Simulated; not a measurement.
Ideal-gas functions of F2H3OSi2, SMILES `F[SiH](F)O[SiH2]` radical at 600 K and 1 bar, from a frequency run at PBE0-D4/def2-TZVP.

Molar mass 113.19 g/mol, point group C1 (symmetry number 1), electronic degeneracy 2, moments of inertia 82.824, 279.042, 322.804 u Å². Harmonic wavenumbers (cm⁻¹, unscaled): 25, 40, 73, 298, 306, 419, 593, 716, 785, 834, 842, 907, 931, 974, 1158, 2178, 2217, 2339.

Use S(trans) = R[1.5 ln M + 2.5 ln T − 1.1517]; rotational temperatures θ = 24.2544 K / I; S(rot) = R[ln(√π/σ · √(T³/θAθBθC)) + 1.5]; for each mode x = 1.438777 ν̃/T, S = R[x/(eˣ − 1) − ln(1 − e⁻ˣ)] and H = RT x/(eˣ − 1); 1 cm⁻¹ = 0.0119627 kJ/mol; R = 8.31446 J/(mol·K).

Question: By hand: the entropy, in J/(mol·K).

Answer: Translation 182.4. Rotation: θ = 0.2928, 0.0869, 0.0751 K, giving 123.0. Vibration, mode by mode: 31.71, 27.81, 22.81, 11.28, 11.07, 8.62, 6.05, 4.77, 4.18, 3.81, 3.75, 3.32, 3.17, 2.93, 2.07, 0.28, 0.26, 0.20, in all 148.1. Electronic 5.8. Sum 459.3 J/(mol·K).

Question: By hand: H − E and G − E in kJ/mol, counted from the electronic energy.

Answer: Zero-point energy ½ × 15635 × 0.0119627 = 93.5; thermal vibration 38.0; translation, rotation and pV give 4 RT = 20.0. H − E = 151.5 kJ/mol, and G − E = 151.5 − 600 × 459.3/1000 = -124.1 kJ/mol.

Vibration gives 32 % of the entropy, 82.3 J/(mol·K) of it from the modes under 150 cm⁻¹: soft modes count most, and the harmonic formula is weakest for them. The sum counts one conformer and one mirror image; others add a mixing term.

Wall-clock times of runs on this molecule (8 atoms): PBE0-D4/def2-TZVP relaxation, 93 s; PBE0-D4/def2-TZVP vibrational analysis, 1.9 min. They ran on 4 threads of Arm Neoverse V1. The hosts were shared, and the program was a development build.
